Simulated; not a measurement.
The gradient vanishes at this geometry of SiGeH4 (point group C1).

```xyz
6

Si     0.2620     0.1057    -0.5347
Ge     0.3400    -0.2211     1.9046
H     -0.4706    -0.9511    -1.3078
H     -1.2124    -0.6417     1.8151
H      1.5945     0.3186    -1.1871
H     -0.5133     1.3897    -0.6901
```
Charge 0, spin multiplicity 1.

Problem. Minimum or saddle, according to PBE/def2-TZVP, restricted?

Solution. Minimum. Modes (cm⁻¹): 90, 272, 338, 382, 634, 807, 882, 913, 1846, 2097, 2135, 2150.
